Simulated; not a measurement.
Input file for CH₃FInNS (`C=[N][In]([F])[SH]`):

```yaml
crystal:
  periodic: [false, false, false]
  atoms:
    - {symbol: C, position_ang: [-1.787000, -0.106494, 0.660146]}
    - {symbol: N, position_ang: [-1.081448, -0.164710, -0.385329]}
    - {symbol: In, position_ang: [0.947848, 0.087617, -0.109336]}
    - {symbol: F, position_ang: [1.378149, 0.376755, 1.782904]}
    - {symbol: S, position_ang: [2.803446, 0.099829, -1.557253]}
    - {symbol: H, position_ang: [-2.875018, -0.234977, 0.565794]}
    - {symbol: H, position_ang: [-1.423348, 0.063249, 1.683272]}
    - {symbol: H, position_ang: [2.037372, -0.121269, -2.640208]}
basis:
  gaussian: {orbitals: def2-TZVPP}
correlation: {method: ccsd_t}
output: {orbitals: {seedname: orbitals}}
```

```sh
$ dft run in.yaml --threads 4 --pin off --events-out ev --progress --plain --max-ram 10444MiB
```

Output of the program, abridged:

```
Functional definition: HF
1544 factors; integrals over basis functions are off by at most 8.3e-4 eV
mean field evaluation 1: about -21230.7502 eV, gradient 4.6e1 eV
mean field evaluation 2: about -21230.8822 eV, gradient 4.6e1 eV
mean field evaluation 4: about -21235.1205 eV, gradient 3.5e0 eV
mean field evaluation 8: about -21235.1896 eV, gradient 4.4e-1 eV
mean field evaluation 16: about -21235.1910 eV, gradient 2.1e-6 eV
mean field -21235.19099564 eV, -780.3788753604 hartree, gradient 2.1e-6 eV, S^2 0.000000; 0 other end points of the search recorded, 0 dependent functions left out
12 core orbitals not correlated: weight in the atoms' cores, before any rotation towards them, 1.000 or more for the frozen orbitals, at most 0.000 for the correlated occupied ones
reference -21235.19099564 eV, -780.3788753604 hartree; 19, 19 occupied and 196, 196 virtual orbitals, 1544 factors
second order -29.02583794 eV of doubles, -0.00000000 eV of singles
cycle   1  -28.61808159 eV  change    4.1e-1 eV  update   1.4e-1
cycle   2  -29.35776658 eV  change   -7.4e-1 eV  update   4.5e-2
cycle   3  -29.54785694 eV  change   -1.9e-1 eV  update   2.7e-2
cycle   4  -29.53846713 eV  change    9.4e-3 eV  update   8.5e-3
cycle   5  -29.53024706 eV  change    8.2e-3 eV  update   4.1e-3
cycle   6  -29.53277754 eV  change   -2.5e-3 eV  update   1.8e-3
cycle   7  -29.53279120 eV  change   -1.4e-5 eV  update   7.5e-4
cycle   8  -29.53251342 eV  change    2.8e-4 eV  update   3.8e-4
cycle   9  -29.53266555 eV  change   -1.5e-4 eV  update   1.4e-4
cycle  10  -29.53272270 eV  change   -5.7e-5 eV  update   5.8e-5
cycle  11  -29.53265471 eV  change    6.8e-5 eV  update   2.2e-5
cycle  12  -29.53267120 eV  change   -1.6e-5 eV  update   8.8e-6
perturbative correction -1.20180218 eV, -0.0441654156 hartree
Total energy: -21265.92546902 eV, -781.5083464245 hartree
```

It took 3.1 min on 4 threads of an Arm Neoverse V1 on a shared host, with 4.2 GiB of host memory at the peak.

MP2 recovers 94.4 % of the CCSD(T) correlation energy and the triples give 3.9 %; T1 = 0.0165.
